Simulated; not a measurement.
Reactions of CH₆MgOSi, SMILES `[CH3][Mg][O][SiH3]`.

Calculated with an electronic-structure code (gas phase, PBE0-D4/def2-TZVP geometries, no zero-point term in ΔE). CCSD(T)/CBS adds triple-zeta CCSD(T) − MP2 to the extrapolated MP2 energy (def2 sets, frozen cores). This one scheme is used for every species. Double bonds are as drawn, so ΔE can hold a change between cis and trans. Elements past krypton have def2 core potentials. For In, Mg, W outer-core shells are correlated without core-valence functions, which leaves a few kJ/mol of doubt a bond. Each species was taken in one conformer, which may not be the lowest.

Problem. Order these by ΔE at CCSD(T)/CBS, lowest first. (An estimate is asked.)
A. `[CH3][Mg][O][SiH3]` + `OCF` → `[F][Mg][O][SiH3]` + `CCO`
B. `[CH3][Mg][O][SiH3]` + `Cc1ncc[nH]1` → `[MgH][O][SiH3]` + `CCc1ncc[nH]1`
C. `[CH3][Mg][O][SiH3]` + `[SiH3][N]([SiH3])[In]([Cl])[Cl]` → `[SiH3][O][Mg][N]([SiH3])[SiH3]` + `[CH3][In]([Cl])[Cl]`
D. `[CH3][Mg][O][SiH3]` + `[OH][In]([OH])[SH]` → `[CH3][Mg][OH]` + `[OH][In]([SH])[O][SiH3]`
E. `[CH3][Mg][O][SiH3]` + `COC(C)C` → `C[O][Mg][O][SiH3]` + `CC(C)C`
F. `[CH3][Mg][O][SiH3]` + `C[N]=[W]([OH])(=[N]C)[O]C` → `C[N]=[W](=[N]C)([O]C)[O]C` + `[MgH][O][SiH3]`
G. `[CH3][Mg][O][SiH3]` + HCl → `[CH3][Mg][Cl]` + `O[SiH3]`
H. `[CH3][Mg][O][SiH3]` + `Cl/C=C/Cl` → `[SiH3][O][Mg][Cl]` + `C/C=C/Cl`

Solution. H (-2.48 eV), A (-2.02 eV), E (-1.50 eV), C (-0.77 eV), G (-0.42 eV), D (+0.20 eV), B (+0.38 eV), F (+0.91 eV).

Largest T1 diagnostic: 0.018, for `C[N]=[W]([OH])(=[N]C)[O]C`.

Wall times of runs on species here (2 to 21 atoms): PBE0-D4/def2-TZVP relaxation (24 runs), 0.65 s to 2.4 min each on 2 to 4 threads, plus one NVIDIA H100 GPU for 5 of the runs; PBE0-D4/def2-TZVP vibrational analysis (22 runs), 1.5 s to 3.7 min each on 2 to 4 threads, plus one NVIDIA H100 GPU for 3 of the runs. They ran on various AMD EPYC, Arm Neoverse and Intel Xeon processors (where recorded). Some hosts and some GPUs were shared, so the times are rough. The program was a development build.
